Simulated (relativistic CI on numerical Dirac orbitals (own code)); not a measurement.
Level scheme of Pa XXVI

These numbers are calculated, not measured: Dirac-Coulomb-Breit CI, separate exchange-only KLI orbitals for each configuration, model QED (radiative potential, 1s self-energy scaled to tabulated hydrogen-like ionisation energies), unscaled Slater integrals (own radial code, finite nucleus).

Configurations in the expansion (outside the closed core [Kr] 4d10): 4f14 5s2 5p4, 4f14 5s 5p5, 4f14 5s2 5p3 5d, 4f14 5p6, 4f14 5s 5p4 5d, 4f14 5s2 5p3 5f, 4f13 5s2 5p5, 4f14 5s 5p4 5f, 4f14 5s2 5p3 5g, 4f14 5p5 5d, 4f14 5s2 5p3 6s. Double excitations out of closed p, d and f shells are left out; levels of such configurations are missing from the list, as are those of other unlisted configurations, and high levels can miss mixing partners.

The lowest level is 4f14 5s2 5p4 3P_2, with 69 % of that term; Hund's rules for 4f14 5s2 5p4 give 3P with J = 2, in agreement.

```csv
No.,Configuration,Term,J,E (cm⁻¹),%,Landé g,Lifetime (s)
1,4f14 5s2 5p4,3P,2,0,69,1.346,
2,4f14 5s2 5p4,1S,0,49758,62,,1.27e-01
3,4f14 5s2 5p4,3P,1,487839,99,1.499,4.16e-07
4,4f14 5s2 5p4,1D,2,510505,69,1.150,7.33e-07
5,5p3(2P°) 5d,3D°,2,797256,31,1.051,1.12e-10
6,5p3(2P°) 5d,3D°,1,811899,29,1.151,4.95e-11
7,5p3(2P°) 5d,3P°,0,812365,59,,4.13e-08
8,5p3(2P°) 5d,3F°,3,815153,29,1.128,5.94e-08
9,5p3(2P°) 5d,3F°,4,891312,48,1.268,1.32e-04
10,5p3(2P°) 5d,3P°,2,897992,29,1.294,1.74e-11
11,5p3(2P°) 5d,3D°,3,967895,36,1.179,2.35e-12
12,5p3(4S°) 5d,3D°,1,981923,34,1.074,3.97e-12
13,4f14 5s2 5p4,3P,0,1018733,62,,1.43e-07
14,4f14 5s 5p5,3P°,2,1042013,77,1.449,3.15e-12
15,4f14 5s 5p5,1P°,1,1096666,43,1.142,2.25e-12
16,5p3(2D°) 5d,3F°,2,1266509,44,1.039,9.66e-11
17,5p3(2D°) 5d,3D°,1,1266888,48,0.978,2.02e-11
18,5p3(4S°) 5d,5D°,0,1268572,50,,7.14e-11
19,5p3(2D°) 5d,3F°,3,1284371,35,1.101,5.44e-11
20,5p3(2D°) 5d,3G°,4,1306309,53,1.063,1.89e-06
21,5p3(2P°) 5d,3F°,2,1331643,63,0.834,1.37e-11
22,5p3(2D°) 5d,3D°,3,1353511,60,1.350,1.58e-11
23,5p3(4S°) 5d,5D°,4,1355164,52,1.297,5.44e-07
24,5p3(2D°) 5d,3D°,1,1379294,40,0.982,2.56e-12
25,5p3(4S°) 5d,3D°,3,1383403,47,1.162,6.88e-13
26,5p3(2D°) 5d,3P°,2,1384830,39,1.277,6.42e-13
27,5p3(2D°) 5d,3F°,4,1385437,71,1.180,1.86e-06
28,5p3(2D°) 5d,1S°,0,1385571,43,,5.16e-11
29,5p3(2D°) 5d,3G°,5,1391246,100,1.198,1.90e-06
30,5p3(2D°) 5d,3P°,1,1391423,51,1.573,7.56e-13
31,5p3(2P°) 5d,3D°,1,1425228,39,0.939,6.52e-13
32,5p3(2P°) 5d,3D°,2,1433407,45,1.277,1.58e-10
33,5p3(2P°) 5d,1F°,3,1448021,35,1.126,2.95e-10
34,5p3(4S°) 5d,3D°,2,1475533,45,1.077,1.92e-12
35,5p3(2D°) 5d,1P°,1,1488266,31,1.178,1.30e-12
36,5p3(2D°) 5d,1F°,3,1501292,48,1.068,1.62e-12
37,5p3(2D°) 5d,1D°,2,1519748,38,1.234,9.73e-13
38,4f14 5s 5p5,3P°,0,1551609,72,,1.98e-12
39,4f14 5s 5p5,3P°,1,1607918,40,1.313,1.10e-12
40,5s 5p4(3P)<4P> 5d,5D,2,1785198,39,1.435,8.50e-12
41,5s 5p4(3P)<4P> 5d,5D,3,1788726,36,1.313,1.39e-11
42,5s 5p4(3P)<4P> 5d,5P,1,1795925,42,1.821,6.36e-12
43,5s 5p4(3P)<4P> 5d,5F,4,1798996,33,1.264,3.36e-11
44,5p3(2D°) 5f,3G,3,1836845,15,1.040,7.15e-12
45,5s 5p4(1S)<2S> 5d,3D,1,1847669,40,0.446,2.17e-11
46,4f13 5s2 5p5,3F,4,1850317,74,1.189,3.00e-10
47,5s 5p4(1S)<2S> 5d,3D,2,1851709,22,1.011,1.49e-11
48,5s 5p4(3P)<4P> 5d,5F,5,1852165,52,1.312,6.78e-11
49,4f13 5s2 5p5,1F,3,1853603,46,1.128,2.11e-10
50,5p3(2P°) 5d,3P°,0,1854078,70,,6.13e-13
51,5p3(2P°) 5d,3P°,1,1862852,36,1.208,7.38e-13
52,4f13 5s2 5p5,3G,5,1863667,88,1.212,4.86e-10
53,5s 5p4(1D)<2D> 5d,3P,0,1869670,72,,2.45e-12
54,5p3(2P°) 5d,1F°,3,1874562,36,1.076,7.84e-13
55,5s 5p4(3P)<4P> 5d,5D,4,1874577,41,1.333,6.90e-12
56,5p3(2P°) 5d,3D°,2,1876799,39,1.132,9.04e-13
57,4f13 5s2 5p5,1D,2,1880386,56,1.038,1.69e-10
58,5s 5p4(3P)<2P> 5d,3D,1,1881249,50,1.047,1.83e-12
59,5p3(2P°) 5d,3F°,4,1887629,54,1.233,2.50e-07
60,5s 5p4(1S)<2S> 5d,3D,2,1894113,39,1.155,2.53e-12
61,5p3(2P°) 5d,1D°,2,1902566,31,1.148,1.41e-11
62,5p3(2P°) 5f,3D,3,1908199,26,1.208,6.39e-12
63,5s 5p4(3P)<4P> 5d,3F,4,1927303,26,1.141,1.86e-12
64,5p3(2P°) 5d,3D°,3,1928450,49,1.211,1.52e-10
65,4f13 5s2 5p5,3F,3,1931571,53,1.004,2.38e-10
66,5s 5p4(3P)<4P> 5d,3P,0,1932448,44,,3.52e-12
67,4f13 5s2 5p5,3F,2,1942981,51,0.891,1.46e-10
68,5s 5p4(3P)<4P> 5d,3P,1,1949669,42,1.494,2.24e-12
69,4f13 5s2 5p5,3G,4,1951653,48,1.031,2.62e-11
70,5p3(2P°) 5f,3D,2,1953432,19,1.163,1.63e-12
```

Energies count from the lowest computed level; ° marks odd parity; lifetimes are radiative, by E1, M1, E2, M2, E3 decay to levels of this space only. Percentages are summed over parent terms; the parents shown are those of the largest component, closed shells are left out there, and <> holds an intermediate term.

The mean weight of the leading LS term, summed over parents, in these 70 levels is 48 %, and that of the leading jj configuration (from the same eigenvectors) 86 %, so jj coupling describes them better and the LS labels are nominal.

At this charge energies of transitions that change n are usually good to better than 1 %, and those within a shell (Δn = 0) to a few per cent.

LS names give the leading component of a level, which can be under half, so a name can repeat, a term be missing and a line seem to break the LS rules.

The calculation behind this needed 0.9 s of wall time on one thread of Arm Neoverse V2. The host was shared with other jobs.
